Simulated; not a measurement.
Calculated with an electronic-structure code (gas phase, PBE0-D4/def2-TZVP geometries, no zero-point term in ΔE). CCSD(T)/CBS is the MP2 limit (def2-TZVPP, def2-QZVPP) plus CCSD(T) − MP2 in def2-TZVPP, frozen cores. DFT in def2-TZVPP. Each species was taken in one conformer, which may not be the lowest. Close contacts that the SMILES don't draw, and that count in the energies: Cl···B 2.28 Å in `B[SiH2][SiH2]Cl`.

`CB[SiH2][SiH2]Cl` + `CCCF` → `CCC(C)F` + `B[SiH2][SiH2]Cl`  (formal exchange of groups at a C–B bond)

(1) Is it downhill or uphill in electronic energy at CCSD(T)/CBS, and by how much? (Estimate.)

(2) What do these levels give: PBE-D4, PBE0-D4, ωB97X-V, ωB97M-V, B2PLYP, PBE, r2SCAN, PBE0, SCS-MP2/def2-TZVPP, CCSD(T)/def2-TZVPP, MP2/def2-QZVPP, CCSD/CBS(def2)? (An estimate is asked.)

Largest T1 diagnostic among the species: 0.012.

Results:

(1) Computed: Uphill: ΔE = +43.6 kJ/mol.

(2) The calculation gave: PBE-D4 39.5, PBE0-D4 42.5, ωB97X-V 44.7, ωB97M-V 41.1, B2PLYP 49.9, PBE 41.6, r2SCAN 44.9, PBE0 43.7, SCS-MP2/def2-TZVPP 45.1, CCSD(T)/def2-TZVPP 42.9, MP2/def2-QZVPP 40.8, CCSD/CBS(def2) 49.2 kJ/mol.

The D4 term adds −3.7 kJ/mol with B3LYP and −1.2 kJ/mol with PBE0; it sums over pairs of atoms, weighted by their polarisabilities, and B3LYP, whose exchange is more repulsive, gets the larger term. In def2-TZVPP, CCSD(T) changes the Hartree–Fock value by −31.3 kJ/mol (the triples alone add −5.6 kJ/mol) and MP2 changes it by −33.9 kJ/mol.

B3LYP here is the variant with VWN-RPA as its local correlation; programs differ in this.

Wall times of runs on species here (10 to 14 atoms): PBE-D4/def2-TZVPP single point (4 runs), 1.7 to 4.3 s each; B97M-V/def2-TZVPP single point (3 runs), 4 to 18 s each; MP2/def2-QZVPP single point (4 runs), 13 to 34 s each; CCSD(T)/def2-TZVPP single point (4 runs), 36 s to 6.9 min each. They ran on 2 to 4 threads of Arm Neoverse V1 or Intel Xeon Platinum 8175M (where recorded). Some hosts were shared, so the times are rough. The program was a development build.
